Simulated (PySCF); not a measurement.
[PySCF 2.14.0 with density-fitted response routines: coordinates at the GFN2-xTB level; NMR shieldings at PBE0/pcSseg-1/GIAO; gas phase; equivalent nuclei averaged; no relativistic terms; a single conformation]

Shifts are taken against calculated references (same method and geometry level): 1H, 13C vs TMS. Acid and N–H amide carbonyl carbons lie up to 10 ppm further downfield in solution (hydrogen bonding). Shifts are as computed. Against solution values, carbons near 30 ppm lie about +3 ppm off and those near 130 ppm about +5 ppm. Of 1211 compounds with measured shifts, 218 miss one by over three times the rms of a fit or turn the order of signals round; such compounds aren't used in these exercises. OH and NH positions are gas-phase values without hydrogen bonding to other molecules.

(1) Order these molecules by the shift of their most deshielded carbon, lowest δ first.
A. FC(F)/C=C/[C@@H]1CO1
B. C=C1CCCC[Si@@H]1Cl
C. Cn1ccc(CC(F)(F)F)c1
D. C=C[SiH2]NC(C)=O

(2) Order these molecules by the shift of their most shielded carbon-bound hydrogen, lowest δ first.
A. Cn1ccc(CC(F)(F)F)c1
B. C=C1CCCC[Si@@H]1Cl
C. C=C[SiH2]NC(C)=O

(3) How many 13C and 1H signals does each give (equivalence by symmetry and fast rotation, but not about amide C–N or C=N bonds)? `FC(F)/C=C/[C@@H]1CO1`, `C=C[SiH2]NC(C)=O`, `Cn1ccc(CC(F)(F)F)c1`, `C=C1CCCC[Si@@H]1Cl`

## Answers

(1) C (135.2 ppm, CF3 carbon), A (142.5 ppm, alkene CH), B (156.4 ppm, fully substituted alkene carbon), D (177.9 ppm, amide carbonyl carbon).

(2) B (0.94 ppm, hydrogen on an sp3 CH2 bonded to Si), C (2.06 ppm, hydrogen on a methyl carbon α to a carbonyl), A (3.19 ppm, hydrogen on an sp3 CH2 on an aromatic ring).

(3) FC(F)/C=C/[C@@H]1CO1: 5 C, 6 H; C=C[SiH2]NC(C)=O: 4 C, 6 H; Cn1ccc(CC(F)(F)F)c1: 7 C, 5 H; C=C1CCCC[Si@@H]1Cl: 6 C, 11 H.

Timing: 4 timed runs behind this (PBE0/pcSseg-1 NMR shielding; inputs of 14 to 19 atoms) needed 20 to 86 s of wall time each, on one thread of Arm Neoverse N1 or Intel Xeon Platinum 8259CL (where recorded). Some hosts were shared with other jobs, which can slow a run.
